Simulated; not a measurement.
Reactions of `[BH2][AlH][O]C`.

Computed with an electronic-structure code on PBE0-D4/def2-TZVP structures; ΔE is electronic, products minus reactants. CBS: MP2 limit from def2 TZ/QZ plus the TZ coupled-cluster correction, frozen cores. This one scheme is used for every species. Elements past krypton have def2 core potentials. For Cd outer-core shells are correlated without core-valence functions, which leaves a few kJ/mol of doubt a bond. Each species was taken in one conformer, which may not be the lowest. Close contacts that the SMILES don't draw, and that count in the energies: Cl···Al 2.48 Å in `[SiH3][CH2][AlH][CH2]Cl`; Cl···Al 2.55 Å in `C[O][AlH][CH2]Cl`.

**Question.** Order these by ΔE at CCSD(T)/CBS, lowest first. (Estimate.)
A. `[BH2][AlH][O]C` + `CC(C)N` → `BNC(C)C` + `C[O][AlH2]`
B. `[BH2][AlH][O]C` + `[SiH3][CH2][AlH][CH2]Cl` → `[BH2][AlH][CH2][SiH3]` + `C[O][AlH][CH2]Cl`
C. `[BH2][AlH][O]C` + `S[SiH2]CCl` → `C[O][AlH][Cl]` + `BC[SiH2]S`
D. `[BH2][AlH][O]C` → `[CH3][AlH][BH]O`
E. `[BH2][AlH][O]C` + `C[S][Cd][F]` → `[BH2][AlH][S]C` + `C[O][Cd][F]`
F. `[BH2][AlH][O]C` → `B[O][AlH][CH3]`
G. `[BH2][AlH][O]C` + `C[SiH2]O` → `[BH2][AlH][O][SiH2]C` + CH₃OH
H. `[BH2][AlH][O]C` + `C[SiH](O)F` → `BO[SiH](C)F` + `C[O][AlH2]`

**Answer.** C (-300.0 kJ/mol), F (-283.3 kJ/mol), A (-189.3 kJ/mol), H (-169.9 kJ/mol), D (-92.4 kJ/mol), G (-29.4 kJ/mol), B (+6.2 kJ/mol), E (+110.0 kJ/mol).

Largest T1 diagnostic: 0.018, for `C[O][Cd][F]`.

Wall times of runs on species here (6 to 15 atoms): PBE0-D4/def2-TZVP relaxation (20 runs), 6 s to 4.4 min each; PBE0-D4/def2-TZVP vibrational analysis (16 runs), 27 s to 3.5 min each. They ran on 2 to 4 threads of various AMD EPYC, Arm Neoverse and Intel Xeon processors (where recorded). Some hosts were shared, and the program was a development build.
